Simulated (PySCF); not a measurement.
Compound: C₆H₉O (doublet state).
SMILES with atom numbers: `[CH2:1]=[CH:2][C:3](=[O:4])[C:5]([CH3:6])[CH3:7]` (hydrogens: H8, H9 on C1; H10 on C2; H11, H12, H13 on C6; H14, H15, H16 on C7)

Structure used (GFN2-xTB), in Å, numbered top down from 1:
```xyz
16
C6H9O angstrom
C      2.8746   -0.3794   -0.3066
C      1.5799   -0.5930   -0.1065
C      0.6083    0.5241   -0.1625
O      0.9865    1.6794   -0.4065
C     -0.7774    0.2348    0.0728
C     -1.2945   -1.1248    0.3699
C     -1.7454    1.3528    0.0157
H      3.2275    0.6180   -0.5129
H      3.6064   -1.1685   -0.2724
H      1.2057   -1.5834    0.1021
H     -1.0798   -1.8137   -0.4497
H     -0.8269   -1.5358    1.2667
H     -2.3710   -1.0983    0.5236
H     -1.2257    2.2804   -0.2122
H     -2.5045    1.1630   -0.7466
H     -2.2713    1.4533    0.9679
```

The hyperfine couplings belong to this conformer and change with its torsions.

Method: UKS B3LYP, pcH-1 on C H O, non-relativistic, mean-field spin-orbit, GIAO in PySCF. The structure is a single GFN2-xTB conformer in the gas phase; no vibrational or solvent corrections. The geometry wasn't refined by DFT: couplings that depend on bond lengths, twists or pyramidal angles can differ widely from those at the functional's own minimum. Stability of the SCF solution: not tested.

The Mulliken spin populations are largest on C5 (+0.75), O4 (+0.31) and C3 (-0.08). The positive populations add up to 1.20 and the negative ones to -0.20, together 2S = 1. The angles at C5 add up to 360.0°, so it is planar.

Q: List the C–H protons on four-coordinate carbons next to a three-coordinate spin centre, with their couplings and θ (C–H bond against the normal to the plane of the centre's neighbours, projected along the bond that joins the two).

A: 
| β H | on | centre | θ (°) | cos²θ | a (G) |
| --- | --- | --- | --- | --- | --- |
| H11 | C6 | C5 | 30 | 0.76 | +30.38 |
| H12 | C6 | C5 | 31 | 0.73 | +29.47 |
| H13 | C6 | C5 | 89 | 0.00 | +0.52 |
| H14 | C7 | C5 | 90 | 0.00 | +0.66 |
| H15 | C7 | C5 | 31 | 0.73 | +29.80 |
| H16 | C7 | C5 | 31 | 0.74 | +29.85 |

Fitting the Heller–McConnell form a = ρ(B0 + B2 cos²θ), with Mulliken ρ = 0.75, gives B0 = 0.8 G and B2 = 53.0 G, with a largest miss of 0.2 G. By this fit the coupling would be 40.2 G at θ = 0° and 0.6 G at 90°.

Q: What would the freely rotating methyl group on C6 show?

A: Three equal couplings, a 1:3:3:1 quartet. The mean of the three values of this geometry estimates the splitting: 20.1 G, or 56.5 MHz (three bonds 120° apart have a mean cos²θ of 1/2 at any torsion).

Couplings in gauss use g_iso = 2.0045.

On an Arm Neoverse V2 with one thread, on a shared host, this took 54 s wall (with the writing of density and orbital grids) and 0.97 GiB of memory at its peak.
